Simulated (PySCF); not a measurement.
Species: [OsCp(CO)2(CNH)]+, C₈H₆NO₂Os (charge +1 and singlet state).
Cartesian coordinates in Å at the PBE0-D3(BJ)/def2-SVP level; atoms count from 1:
```
atom  x, y, z in Å
Os1    0.087    0.226   -0.455
C2     0.831   -0.951    1.340
C3    -0.598   -0.956    1.373
C4    -1.057    0.382    1.507
C5     0.101    1.235    1.581
C6     1.254    0.413    1.486
H7     1.477   -1.825    1.288
H8    -1.233   -1.839    1.296
H9    -2.096    0.700    1.588
H10    0.094    2.316    1.719
H11    2.287    0.760    1.522
C12    1.640    0.383   -1.565
O13    2.597    0.480   -2.171
C14   -0.768    1.659   -1.396
O15   -1.290    2.536   -1.896
C16   -0.679   -1.072   -1.706
N17   -1.150   -1.874   -2.406
H18   -1.553   -2.557   -3.027
```

Method used: PBE0-D3(BJ)/def2-SVP geometry optimisation, gas phase, def2 core potentials past Kr in PySCF 2.14.0.

(1) Which atoms are bound to Os1, and at what distances?

(2) List the angles at Os1, the widest 15.

(3) Describe the arrangement about Os1 in numbers.

(4) What are the other bond lengths?

(5) Give some angles away from the centre.

Results:

(1) 8 atoms: C12 1.915 Å, C14 1.916 Å, C16 1.959 Å, C2 2.272 Å, C5 2.272 Å, C6 2.272 Å, C4 2.277 Å, C3 2.282 Å. The nearest atom not counted as bound is H11, at 3.01 Å (others tie with it).

(2) 
```json
{"angle": "C2–Os1–C14", "degrees": "157.2", "distance of the outer atoms (Å)": "4.11"}
{"angle": "C4–Os1–C12", "degrees": "154.3", "distance of the outer atoms (Å)": "4.09"}
{"angle": "C5–Os1–C16", "degrees": "150.3", "distance of the outer atoms (Å)": "4.09"}
{"angle": "C6–Os1–C16", "degrees": "143.2", "distance of the outer atoms (Å)": "4.02"}
{"angle": "C3–Os1–C12", "degrees": "138.6", "distance of the outer atoms (Å)": "3.93"}
{"angle": "C3–Os1–C14", "degrees": "130.3", "distance of the outer atoms (Å)": "3.81"}
{"angle": "C6–Os1–C14", "degrees": "125.9", "distance of the outer atoms (Å)": "3.73"}
{"angle": "C5–Os1–C12", "degrees": "118.6", "distance of the outer atoms (Å)": "3.60"}
{"angle": "C4–Os1–C16", "degrees": "113.5", "distance of the outer atoms (Å)": "3.55"}
{"angle": "C2–Os1–C16", "degrees": "106.8", "distance of the outer atoms (Å)": "3.40"}
{"angle": "C2–Os1–C12", "degrees": "103.6", "distance of the outer atoms (Å)": "3.30"}
{"angle": "C4–Os1–C14", "degrees": "98.5", "distance of the outer atoms (Å)": "3.18"}
{"angle": "C5–Os1–C14", "degrees": "96.3", "distance of the outer atoms (Å)": "3.13"}
{"angle": "C6–Os1–C12", "degrees": "94.1", "distance of the outer atoms (Å)": "3.07"}
{"angle": "C3–Os1–C16", "degrees": "92.9", "distance of the outer atoms (Å)": "3.08"}
```

(3) Angles from 36.3° to 157.2°. Some of the bound atoms are bonded to each other. The Os–C distances aren't all alike: 1.915 to 2.282 Å.

(4) C2–C3, C2–C6 1.432 Å; C3–C4, C5–C6 1.420 Å; C4–C5 1.440 Å; C12–O13, C14–O15 1.137 Å; C16–N17 1.164 Å. (A selection.)

(5) Os1–C2–C3 72.1°, C3–C2–C6 107.3°, C2–C3–C4 108.8°, Os1–C12–O13 176.8°, Os1–C16–N17 177.3°.

Point group: near Cs, missed by 0.40 Å at most; the miss may be what the optimiser left on a soft mode. Charge +1, singlet. PBE0-D3(BJ)/def2-SVP frequencies: not computed here.

Time: 11 min; peak memory 1.1 GiB. Hardware: Arm Neoverse V1, one thread, no GPU, shared host with 64 logical CPUs at a one-minute load of 13. These figures are those of the optimisation.
